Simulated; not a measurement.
Reaction (ligand exchange at the Si–C bond): `O=C[SiH2]Cl` + `F[Si](S)(Cl)Cl` → `F[Si](Cl)(Cl)S[SiH2]Cl` + `C=O`

Isolated molecules relaxed with PBE0-D4/def2-TZVP; ΔE leaves out vibrations. CBS: MP2 limit from def2 TZ/QZ plus the TZ coupled-cluster correction, frozen cores. This one scheme is used for every species. DFT in def2-TZVPP. B3LYP here is the variant with VWN-RPA as its local correlation; programs differ in this. One conformer a species, not always the lowest.

`O=C[SiH2]Cl`:

```xyz
7

O     0.539    1.991   -0.251
C     0.550    0.962    0.374
Si   -0.387   -0.564   -0.330
Cl   -0.164   -2.145    0.959
H     1.093    0.895    1.345
H    -1.824   -0.227   -0.451
H     0.193   -0.914   -1.646
```

`F[Si](S)(Cl)Cl`:

Cartesian coordinates in Å:
```
F -0.736 -1.050 -1.180
Si -0.427 -0.043 0.000
S 1.482 -0.365 0.810
Cl -1.769 -0.365 1.477
Cl -0.650 1.814 -0.781
H 2.100 0.008 -0.326
```

`F[Si](Cl)(Cl)S[SiH2]Cl`:

```xyz
9

F     1.737    1.104    1.058
Si    1.069   -0.328    1.123
Cl    2.396   -1.596    1.968
Cl   -0.574   -0.139    2.292
S     0.635   -1.043   -0.804
Si   -0.922    0.330   -1.336
Cl   -2.768   -0.420   -0.889
H    -0.743    1.606   -0.613
H    -0.829    0.486   -2.801
```

`C=O`:

Z-matrix (Å, degrees):
```
C
O 1 1.195
H 1 1.109 2 122.0
H 1 1.109 2 122.0 3 -180.0
```

Is it downhill or uphill in electronic energy at CCSD(T)/CBS, and by how much? (Best estimate.)

The calculation gave: Downhill: ΔE = -85.4 kJ/mol.

What do these levels give: r2SCAN-D4, B3LYP-D4, ωB97X-V, B2PLYP, MP2/def2-TZVPP, SCS-MP2/def2-TZVPP, CCSD/def2-TZVPP, CCSD(T)/def2-TZVPP, HF/def2-QZVPP, SCS-MP2/def2-QZVPP, MP2/CBS(def2), CCSD/CBS(def2)? (Estimate.)

Computed: r2SCAN-D4 -83.3, B3LYP-D4 -83.5, ωB97X-V -81.9, B2PLYP -77.5, MP2/def2-TZVPP -91.6, SCS-MP2/def2-TZVPP -85.5, CCSD/def2-TZVPP -80.3, CCSD(T)/def2-TZVPP -82.2, HF/def2-QZVPP -75.5, SCS-MP2/def2-QZVPP -86.9, MP2/CBS(def2) -94.8, CCSD/CBS(def2) -83.4 kJ/mol.

Largest T1 diagnostic among the species: 0.015.

In def2-TZVPP, CCSD(T) changes the Hartree–Fock value by −6.2 kJ/mol (the triples alone add −1.9 kJ/mol) and MP2 changes it by −15.6 kJ/mol. The D4 term adds −14.3 kJ/mol with B3LYP and −8.2 kJ/mol with PBE0; it sums over pairs of atoms, weighted by their polarisabilities, and B3LYP, whose exchange is more repulsive, gets the larger term. From PBE to PBE0 (25 % exact exchange), in def2-TZVPP and without D4, ΔE moves by −5.6 kJ/mol.

Wall times of runs on species here (4 to 9 atoms): PBE0-D4/def2-TZVPP single point (4 runs), 0.35 to 9 s each on 2 threads, plus one NVIDIA H100 GPU for one of the runs; wB97X-V/def2-TZVPP single point (4 runs), 0.95 to 15 s each on 2 threads, plus one NVIDIA H100 GPU for one of the runs; MP2/def2-QZVPP single point (2 runs), 7 to 13 s each on 2 threads, plus one NVIDIA H100 GPU for one of the runs; PBE0-D4/def2-TZVP vibrational analysis (2 runs), 4 to 84 s each on 2 threads. They ran on AMD EPYC 7R13 or Arm Neoverse V2 (where recorded). Some hosts and some GPUs were shared with other jobs. The program was a development build.
